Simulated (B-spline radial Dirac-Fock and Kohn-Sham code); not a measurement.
**Ionisation of each subshell: Np**

System: atomic neptunium, 1s2 2s2 2p6 3s2 3p6 3d10 4s2 4p6 4d10 4f14 5s2 5p6 5d10 5f3 6s2 6p6 6d1 7s2 7p1 (an excited configuration); nuclear rms radius 5.7436 fm (A = 237).

Level of theory: Dirac-Fock (average of configuration) total-energy differences with a finite nucleus, the Breit interaction including its frequency dependence, and self-energy and vacuum-polarisation corrections; an atomic code on a B-spline grid. No correlation. Energies are counted from the vacuum level.

All terms are in eV, carry their sign (relaxation lowers the binding energy) and add up to the binding energy; ⟨r⟩ is the mean radius of the orbital in the initial state.

```
subshell  −ε (Koopmans)  relaxation    Breit  self-energy  vacuum polarisation  binding energy  ⟨r⟩ (bohr)
       K       119549.1     -106.84  -498.36      -356.59                90.51        118677.8       0.013
      L1        22618.0      -64.44   -62.09       -58.67                14.38         22447.2       0.056
      L2        21791.6      -70.36  -102.79        -5.40                 1.74         21614.8       0.045
      L3        17748.2      -64.07   -54.43        -5.37                -0.43         17623.9       0.055
      M1         5822.7      -37.04   -12.26       -13.78                 3.36          5763.0       0.145
      M2         5447.6      -38.67   -20.75        -1.60                 0.45          5387.0       0.136
      M3         4503.8      -35.20   -10.20        -1.41                -0.14          4456.8       0.154
      M4         3914.1      -38.97    -9.01         0.90                -0.15          3866.9       0.133
      M5         3725.2      -37.83    -5.91         0.42                -0.14          3681.7       0.139
      N1         1546.5      -17.90    -2.77        -3.66                 0.90          1523.0       0.314
      N2         1375.7      -18.08    -4.83        -0.34                 0.11          1352.5       0.313
      N3         1125.1      -16.26    -2.00        -0.29                -0.05          1106.5       0.348
      N4          852.5      -16.57    -1.45         0.29                -0.05           834.7       0.345
      N5          806.3      -16.03    -0.71         0.17                -0.05           789.6       0.355
      N6          446.8      -16.89     0.05         0.26                -0.04           430.2       0.344
      N7          434.8      -16.60     0.38         0.21                -0.04           418.8       0.349
      O1          367.0       -7.97    -0.57        -0.88                 0.22           357.8       0.657
      O2          297.6       -7.71    -1.00        -0.04                 0.02           288.9       0.683
      O3          237.8       -6.84    -0.32        -0.03                -0.02           230.6       0.758
      O4          132.5       -6.13    -0.13         0.09                -0.02           126.3       0.846
      O5          123.3       -5.88     0.01         0.07                -0.02           117.5       0.873
    O6,7          16.96       -3.59     0.13         0.05                -0.01           13.53       1.304
      P1          66.57       -2.70    -0.09        -0.17                 0.04           63.65       1.440
      P2          43.54       -2.49    -0.15         0.01                 0.00           40.91       1.588
      P3          32.43       -2.03    -0.03         0.01                -0.01           30.37       1.806
    P4,5           8.35       -0.98     0.01         0.02                 0.00            7.40       2.780
      Q1           7.65       -0.38    -0.01        -0.02                 0.00            7.24       3.865
    Q2,3           3.87       -0.12     0.00         0.00                 0.00            3.75       5.684
```

For the deepest level, K (1s), the Breit terms make up -0.420 % of the binding energy, QED -0.224 % and orbital relaxation -0.090 %.

Values without a named source are computed, but for edge energies of neutral atoms, which are taken from tables.
